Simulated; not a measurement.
Reactions of H7NSSi2 (`N[SiH2][SiH2]S`).

Gas-phase electronic energies from the program, PBE0-D4/def2-TZVP geometries. CBS: MP2 limit from def2 TZ/QZ plus the TZ coupled-cluster correction, frozen cores. This one scheme is used for every species. DFT in def2-TZVPP. For Ge, Se outer-core shells are correlated without core-valence functions, which leaves a few kJ/mol of doubt a bond. Scalar relativity is left out up to krypton. Each species was taken in one conformer, which may not be the lowest.

| reaction | PBE0-D4 (kJ/mol) |
| --- | --- |
| `N[SiH2][SiH2]S` + NH₃ → `N[SiH2][SiH2]N` + H₂S | 25 |
| `N[SiH2][SiH2]S` + `[OH][GeH3]` → `S[SiH2][O][GeH3]` + `N[SiH3]` | -104 |
| `N[SiH2][SiH2]S` → `N[SiH]([SiH3])S` | -13 |
| `N[SiH2][SiH2]S` + H–F → `N[SiH2][SiH2]F` + H₂S | -51 |
| `N[SiH2][SiH2]S` + `[SiH3][O][GeH3]` → `N[SiH2][SiH3]` + `S[SiH2][O][GeH3]` | -18 |
| `N[SiH2][SiH2]S` + H₂ → `[SiH3][SiH2]S` + NH₃ | 15 |
| `N[SiH2][SiH2]S` + H₂Se → `S[SiH2][SeH]` + `N[SiH3]` | -58 |
| `N[SiH2][SiH2]S` + `CSB(C)C` → `CS[SiH2][SiH2]S` + `CB(C)N` | -64 |
| `N[SiH2][SiH2]S` + `N[SiH2]S` → `N[SiH2]S[SiH2]N` + `[SiH3]S` | -79 |
| `N[SiH2][SiH2]S` → `N[SiH3]` + `[SiH]S` | 175 |

Q: Give the CCSD(T)/CBS values in the same order. (Best estimate.)

A: the program gave: 20, -122, -12, -60, -17, 19, -67, -59, -85, 160 kJ/mol.

Largest T1 diagnostic: 0.016, for `[SiH]S`.

Wall times of runs on species here (2 to 14 atoms): PBE0-D4/def2-TZVPP single point (23 runs), 0.05 to 10 s each on 2 to 4 threads, plus one NVIDIA H100 GPU for one of the runs; PBE0-D4/def2-TZVP vibrational analysis (20 runs), 0.15 s to 5.2 min each on 2 to 4 threads. They ran on various AMD EPYC, Arm Neoverse and Intel Xeon processors (where recorded). Some hosts and some GPUs were shared with other jobs. The program was a development build.
